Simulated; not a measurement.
Results of a calculation; reference values are marked as such.
Coulomb parameter of the 5f shell of the berkelium ion Bk3+ in the model configuration [Rn] 5f6 6d2, as a second difference U = [E(n + 0.5) + E(n - 0.5) - 2 E(n)] / (0.5)^2 with all orbitals relaxed. "Bare": the charge of the atom changes with n. "Screened": the 6d shell takes up the change at fixed total charge, which measures U(5f,5f) + U(6d,6d) - 2 U(5f,6d). Code: a radial shooting solver on a logarithmic mesh with Libxc functionals. Model: scalar-relativistic Kohn-Sham, PBE, spin-unpolarised, spherical densities, point nucleus.

case	configuration	E - E(n) (eV)
start	[Rn] 5f6 6d2	0.000
bare +0.5	[Rn] 5f6.5 6d2	-18.453
bare -0.5	[Rn] 5f5.5 6d2	22.367
screened +0.5	[Rn] 5f6.5 6d1.5	-6.825
screened -0.5	[Rn] 5f5.5 6d2.5	7.596

U(bare) = 15.658 eV, U(screened by 6d) = 3.082 eV, against the Slater integral F0(5f,5f) = 22.614 eV with frozen orbitals.

Timing: 5 timed runs behind this took 0.22 s of wall time each, on one thread (processor not recorded).
